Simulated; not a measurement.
The numbers below are computed, except where a source is named.
Valence configurations of Ds (all share [Rn]). Code: a radial shooting solver on a logarithmic mesh with Libxc functionals. Model: Dirac Kohn-Sham, LDA (Slater exchange, Perdew-Wang correlation), spin-unpolarised, spherical densities, point nucleus; open shells fill j = l - 1/2 first. Energies are relative to 5f14 6d9 7s1; eigenvalues in eV.

| valence | E (eV) | e(5f5/2) | e(5f7/2) | e(6d3/2) | e(6d5/2) | e(7p1/2) |
|---|---|---|---|---|---|---|
| 5f14 6d8 7s2 | -3.206 | -59.061 | -53.697 | -8.263 | -5.754 | - |
| 5f14 6d8.5 7s1.5 | -1.642 | -58.389 | -53.025 | -7.836 | -5.376 | - |
| 5f14 6d7.5 7s2 7p0.5 | -1.579 | -60.429 | -55.063 | -9.294 | -6.711 | -3.217 |
| 5f14 6d9 7s1 | 0.000 | -57.753 | -52.390 | -7.435 | -5.021 | - |
| 5f14 6d8 7s1 7p1 | 2.951 | -60.345 | -54.981 | -9.397 | -6.838 | -3.424 |
| 5f14 6d10 | 3.499 | -56.594 | -51.232 | -6.710 | -4.386 | - |
| 5f14 6d9 7p1 | 5.958 | -59.013 | -53.650 | -8.563 | -6.098 | -3.211 |
| 5f14 6d7 7s1 7p2 | 6.850 | -63.007 | -57.639 | -11.347 | -8.640 | -4.248 |
| 5f13 6d9 7s2 | 47.379 | -65.327 | -59.821 | -9.349 | -6.586 | - |
| 5f13 6d10 7s1 | 49.997 | -63.885 | -58.381 | -8.411 | -5.748 | - |

A standard periodic table (an extrapolation for this element) lists [Rn] 5f14 6d9 7s1 as the ground configuration; this level of theory puts 5f14 6d8 7s2 lower, by 3.206 eV. The energies are those of spherical spin-averaged densities, not of single terms.

Time and hardware: 10 timed runs behind this took 0.3 to 0.33 s of wall time each (median 0.32 s), on one thread (processor not recorded).
